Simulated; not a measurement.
Reactions of `FB(F)C[SiH3]`.

Gas-phase electronic energies from the program, PBE0-D4/def2-TZVP geometries. CBS: MP2 limit from def2 TZ/QZ plus the TZ coupled-cluster correction, frozen cores. This one scheme is used for every species, atoms too. Functionals use def2-TZVPP. No spin–orbit coupling; open shells (•) take unrestricted orbitals. Spin–orbit coupling would lower the free atoms: a little for B, C, F, Si. Elements past krypton have def2 core potentials. For Br, Ga, Sb outer-core shells are correlated without core-valence functions, so the limit isn't a true one: a few kJ/mol of doubt a bond, and 10 to 20 or more in all where bonds break to atoms. Scalar relativity is left out up to krypton. One conformer a species, not always the lowest.

```tsv
reaction	CCSD(T)/CBS(def2) (kcal/mol)
`FB(F)C[SiH3]` + H₂ → `CB(F)F` + SiH₄	-3.8
`FB(F)C[SiH3]` + `N[SiH2]F` → `F[SiH2]NC[SiH3]` + `FBF`	?
`FB(F)C[SiH3]` → `CB(F)F` + `[SiH2]`	57.4
`FB(F)C[SiH3]` → `F[B]F`• + `[CH2][SiH3]`•	?
`FB(F)C[SiH3]` → `BC(F)[SiH2]F`	69.7
`FB(F)C[SiH3]` → B• + C• + 2 F• + 5 H• + Si•	928.3
`FB(F)C[SiH3]` + `[SiH3][GaH][SH]` → `[SiH3][S][GaH][SiH3]` + `CB(F)F`	-13.6
`FB(F)C[SiH3]` + HBr → `FB(F)Br` + `C[SiH3]`	-10.2
`FB(F)C[SiH3]` + H₂O → `OB(F)F` + `C[SiH3]`	-25.2
`FB(F)C[SiH3]` + stibine → `FB(F)[CH2][SbH2]` + SiH₄	?
```

Task: Fill in the missing values. (Best estimate.)

Result: Computed: `FB(F)C[SiH3]` + `N[SiH2]F` → `F[SiH2]NC[SiH3]` + `FBF`: +28.2 kcal/mol; `FB(F)C[SiH3]` → `F[B]F`• + `[CH2][SiH3]`•: +113.3 kcal/mol; `FB(F)C[SiH3]` + stibine → `FB(F)[CH2][SbH2]` + SiH₄: +2.7 kcal/mol.

Largest T1 diagnostic: 0.015, for `F[B]F`•.

Wall times of runs on species here (2 to 13 atoms): PBE0-D4/def2-TZVPP single point (20 runs), 0.05 to 4 s each; PBE0-D4/def2-TZVP relaxation (20 runs), 0.15 to 79 s each; CCSD(T)/def2-TZVPP single point (20 runs), 0.1 s to 3.3 min each; PBE0-D4/def2-TZVP vibrational analysis (18 runs), 0.15 s to 2.5 min each. They ran on 2 to 4 threads of various AMD EPYC, Arm Neoverse and Intel Xeon processors (where recorded). Some hosts were shared with other jobs. The program was a development build.
